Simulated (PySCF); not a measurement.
Substituent chemical shifts

Parent skeleton `[CH3:1][C:2]([CH3:3])([SiH3:4])[Cl:5]`; one hydrogen on atom 1 is replaced by X. Hydrogens on one atom are averaged.

No solvent, rapidly exchanging positions averaged, a single conformation, non-relativistic. GIAO PBE0/pcSseg-1 shieldings; GFN2-xTB structure; PySCF 2.14.0 with density-fitted response routines.

Shifts are taken against calculated references (same method and geometry level): 13C (σ = 186.93 ppm) and 29Si (σ = 349.16 ppm) and 1H (σ = 31.72 ppm) vs TMS; 35Cl (σ = 949.78 ppm) vs HCl.

Parent (X = H): C1 33.4, C2 57.1, C3 33.4, Si4 -49.7, Cl5 233.8, H(C1) 1.68, H(C3) 1.68, H(Si4) 4.04 ppm. Effects are Δδ = δ(X) − δ(H), positive for deshielding.

Question: Give Δδ (ppm) for X = CN, F, COOH, OSiH3, 2-thienyl, propynyl, CHCl2, nPr, C(S)CH3.

Answer: 
```tsv
X	SMILES	C1	C2	C3	Si4	Cl5	H(C1)	H(C3)	H(Si4)
CN	C[C@]([SiH3])(Cl)CC#N	-0.5	+0.5	-2.9	-0.6	+7.5	+1.11	+0.21	+0.16
F	C[C@@]([SiH3])(Cl)CF	+59.7	-1.0	-4.9	-3.5	-54.8	+3.03	+0.06	+0.02
COOH	C[C@]([SiH3])(Cl)CC(=O)O	+20.1	-0.3	-2.0	+3.2	+15.3	+1.31	+0.03	+0.18
OSiH3	C[C@@]([SiH3])(Cl)CO[SiH3]	+46.1	+1.6	-3.8	-4.2	-43.6	+2.19	+0.02	-0.05
2-thienyl	C[C@@]([SiH3])(Cl)Cc1cccs1	+15.7	+2.0	-3.6	-1.1	+5.1	+1.71	-0.04	-0.09
propynyl	CC#CC[C@](C)([SiH3])Cl	+3.5	+2.0	-3.2	-2.8	-4.6	+1.14	+0.10	+0.06
CHCl2	C[C@@]([SiH3])(Cl)CC(Cl)Cl	+30.2	+0.7	+0.1	+0.9	-15.2	+0.78	+0.01	+0.17
nPr	CCCC[C@](C)([SiH3])Cl	+16.4	+4.4	+1.0	-4.2	-26.4	+0.01	+0.02	-0.02
C(S)CH3	CC(=S)C[C@@](C)([SiH3])Cl	+34.7	+4.8	-3.6	+0.3	+8.6	+1.92	-0.18	+0.23
```

Question: Which position responds most, and to which substituents?

Answer: Cl5: from -54.8 ppm with F to +15.3 ppm with COOH.

Timing: 10 timed runs behind this (PBE0/pcSseg-1 NMR shielding; inputs of 14 to 23 atoms) took 16 s to 2 min of wall time each (median 84 s), on one thread of Arm Neoverse N1 or Arm Neoverse V1. The hosts were shared with other jobs, which can slow a run.
